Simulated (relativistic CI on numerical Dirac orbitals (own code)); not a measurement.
## Radial parameters of Fm²⁸⁺

Computed by Dirac-Coulomb-Breit CI, KLI orbitals optimised for each configuration, a model potential for QED, unscaled Slater integrals (own radial code, finite nucleus).

Slater integrals F^k, G^k are unscaled and averaged over j, outside the closed core [Kr] 4d10 4f14; ζ comes from projecting the Hamiltonian with its Breit term on Σ l·s of the shell.

- 5s²5p⁶5d⁴: F^2(5d,5d) = 159800, F^4(5d,5d) = 110670, ζ(5d) = 60914 cm⁻¹; <r>(5d) = 0.6523, <r^2>(5d) = 0.4781 (bohr units).
- 5s²5p⁶5d³5f: F^2(5d,5d) = 159820, F^4(5d,5d) = 110670, ζ(5d) = 61109, F^2(5d,5f) = 150320, F^4(5d,5f) = 102880, G^1(5d,5f) = 186140, G^3(5d,5f) = 119740, G^5(5d,5f) = 87669, ζ(5f) = 10003 cm⁻¹; <r>(5d) = 0.6521, <r^2>(5d) = 0.4778, <r>(5f) = 0.7068, <r^2>(5f) = 0.566 (bohr units).
- 5s²5p⁵5d⁵: ζ(5p) = 600760, F^2(5d,5d) = 159890, F^4(5d,5d) = 110730, F^2(5p,5d) = 165150, G^1(5p,5d) = 204270, G^3(5p,5d) = 130680, ζ(5d) = 61159 cm⁻¹; <r>(5p) = 0.5955, <r^2>(5p) = 0.3972, <r>(5d) = 0.6518, <r^2>(5d) = 0.4775 (bohr units).

(1) Give the Racah parameters of the d shell in 5s²5p⁶5d⁴.

Averages of the first 10 configurations, taken without configuration mixing, which lowers the lowest level and can move excited configurations by several eV; other configurations of the list can lie among them:

```tsv
Configuration	Parity	States	Average energy above the lowest level (eV)
5s²5p⁶5d⁴	even	210	47.6
5s²5p⁶5d³5f	odd	1680	216.2
5s²5p⁵5d⁵	odd	1512	227.7
5s²5p⁶5d³6s	even	240	230.2
5s²5p⁶5d³5g	even	2160	367.7
5s5p⁶5d⁵	even	504	392.1
5s²5p⁶5d³6p	odd	720	298.9
5s²5p⁶5d²5f6s	odd	1260	400.1
5s5p⁶5d⁴5f	odd	5880	559.7
5s²5p⁶5d²6s6p	odd	540	483.1
```

Answers

(1) B = F²/49 − 5F⁴/441 = 2006 cm⁻¹ and C = 35F⁴/441 = 8783 cm⁻¹.

Timing: the run behind this took 3.6 s on one thread of Intel Xeon Platinum 8259CL (Skylake/Cascade Lake). The host was shared with other jobs.
